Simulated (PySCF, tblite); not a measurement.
Compound: 5-methyl-1-hexyne, C₇H₁₂.
Atom-mapped SMILES: `[CH:1]#[C:2][CH2:3][CH2:4][CH:5]([CH3:6])[CH3:7]` (hydrogens: H8 on C1; H9, H10 on C3; H11, H12 on C4; H13 on C5; H14, H15, H16 on C6; H17, H18, H19 on C7)

The geometry is computed with GFN2-xTB (gas phase).

Problem. What internal coordinates does the optimisation give?

Solution. 
```tsv
bond	length (Å)	order
C1≡C2	1.197	triple
C2–C3	1.449	single
C3–C4	1.533	single
C4–C5	1.532	single
C5–C6, C5–C7	1.527	single
C1–H8	1.049	single
C3–H9, C3–H10	1.094	single
C4–H11, C4–H12	1.093	single
C5–H13	1.096	single
C6–H14 and 5 like bonds	1.088	single
```

Bonds in one row agree within 0.01 Å and their mean is given. Orders are formal, as drawn. A selection of angles:
```tsv
angle	degrees
C2–C1–H8	179.7
C1–C2–C3	179.1
C2–C3–C4	111.8
C2–C3–H9	109.1
C4–C3–H9	110.3
H9–C3–H10	107.9
C3–C4–C5	113.9
C3–C4–H11	108.4
C3–C4–H12	108.7
C5–C4–H11	108.6
H11–C4–H12	107.8
C4–C5–C6	109.5
C4–C5–C7	111.9
C4–C5–H13	108.1
C6–C5–C7	109.9
C6–C5–H13	108.7
C5–C6–H14	110.4
C5–C6–H15	110.8
H14–C6–H15	108.4
H17–C7–H18	108.8
```

Torsions: C2–C3–C4–C5 59° (synclinal); C3–C4–C5–C6 -173° (antiperiplanar). The mirror-image conformer, all signs reversed, is as good.

The 6 C–C bonds span 1.197 Å (C1≡C2, drawn triple) to 1.533 Å (C3–C4, drawn single), a spread of 0.336 Å. Of the pairs four or more bonds apart, C2···H13 is among the closest relative to their van der Waals radii: 2.63 Å, 91 % of the sum of Bondi's values.

Point group: C1 (no symmetry element, even within 0.4 Å). Its GFN2-xTB frequencies are all real (lowest 35 cm⁻¹). The numbers are those of one conformer. 3 starts were optimised and ended at 0.00, 0.01 and 0.77 kcal/mol (GFN2-xTB); the lowest of these is shown.

Run time: one of the runs behind this, the PBE0/pcSseg-1 NMR shielding run (19 atoms in its input), needed 61 s on one thread (processor not recorded).
